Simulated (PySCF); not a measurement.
Cartesian coordinates in Å; atom numbers follow the order of the lines, from 1:
```xyz
14

C    -3.462   -0.084    0.141
C    -2.020   -0.014    0.134
C    -0.817    0.034    0.108
C     0.579    0.104    0.104
C     1.450   -0.468   -0.783
C     2.799   -0.189   -0.485
C     2.943    0.589    0.619
S     1.433    1.005    1.329
H    -3.786   -1.124    0.191
H    -3.863    0.365   -0.767
H    -3.855    0.451    1.005
H     1.127   -1.067   -1.616
H     3.624   -0.553   -1.070
H     3.847    0.951    1.068
```

Geometry: GFN2-xTB; GIAO shifts from PySCF 2.14.0 with density-fitted response routines, gas phase, non-relativistic, averaged over equivalent atoms.

At PBE0/pcSseg-1 (173 basis functions, 22 s wall time on 1 thread of an x86-64 server CPU, shared host):
```
     atoms  δ (ppm)
        C5    137.1
        C7    134.8
        C4    134.6
        C6    130.7
        C2    101.7
        C3     80.0
        C1      6.1
       H12     7.28
       H13     7.04
       H14     7.00
H9/H10/H11     2.33
```

Referencing at the same level of theory: $^{13}$C (σref 186.93) and $^{1}$H (σref 31.72) against TMS.

Predict the values at OPBE/pcSseg-1 on the same geometry.

Answers


```tsv
atoms	δ at OPBE/pcSseg-1	change
C5	128.9	-8.2
C7	124.7	-10.1
C4	124.3	-10.3
C6	123.6	-7.1
C2	97.7	-4.0
C3	79.3	-0.7
C1	7.9	+1.8
H12	7.25	-0.03
H13	7.07	+0.03
H14	6.95	-0.05
H9/H10/H11	2.39	+0.06
```

Referencing at the same level of theory: $^{13}$C (σ = 187.50 ppm) and $^{1}$H (σ = 31.67 ppm) vs TMS.

The largest change is at C4 (substituted aromatic carbon next to the ring sulfur). Cost: 173 basis functions, 35 s wall time on 1 thread of an Intel Xeon Platinum 8488C, shared host. The order of the carbon signals is the same at both levels.
